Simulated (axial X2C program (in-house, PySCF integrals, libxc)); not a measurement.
# Spin–orbit effects down a group: molecules with H, PBE0

Computed with an in-house relativistic program for diatomic molecules, spin-free (one-electron X2C) or two-component (2c: spin–orbit coupling with atomic mean-field Coulomb and Gaunt terms, which also bring small scalar terms), in Dyall basis sets with cores contracted in-house; open shells are unrestricted.

Basis sets: Ba dyall-cv3z, Ca dyall-cv3z, H dyall-v3z, Mg dyall-cv3z, Ra dyall-cv3z, Sr dyall-v3z.

| molecule | spin-free state | Re (Å) | ωe (cm⁻¹) | De (eV) | 2c state | Re 2c (Å) | ωe 2c (cm⁻¹) | De 2c (eV) |
| --- | --- | --- | --- | --- | --- | --- | --- | --- |
| MgH | M_S = 1/2, Λ = 0 | 1.739 | 1468.7 | 1.42 | Ω = 1/2 | 1.739 | 1468.5 | 1.42 |
| CaH | M_S = 1/2, Λ = 0 | 1.986 | 1305.5 | 1.91 | Ω = 1/2 | 1.986 | 1305.5 | 1.91 |
| SrH | M_S = 1/2, Λ = 0 | 2.131 | 1212.8 | 1.83 | Ω = 1/2 | 2.131 | 1213.0 | 1.83 |
| BaH | M_S = 1/2, Λ = 0 | 2.219 | 1184.0 | 2.19 | Ω = 1/2 | 2.218 | 1185.2 | 2.20 |
| RaH | M_S = 1/2, Λ = 0 | 2.327 | 1116.6 | 1.72 | Ω = 1/2 | 2.319 | 1125.2 | 1.75 |

Each entry is the lowest single determinant of a limited PBE0 search at one distance. De goes to single-determinant-based atoms at the same level (for ions the charge split of lowest energy) and is withheld (n/a) where an atom does not fit its ground term or J level. Main or longest-lived isotopes.

Cost: 10 timed runs behind this (inputs of 2 atoms) took 1.1 to 7 s of wall time each (median 3.1 s), on one thread of various AMD EPYC and Arm Neoverse processors. The hosts were shared, so the times are rough.
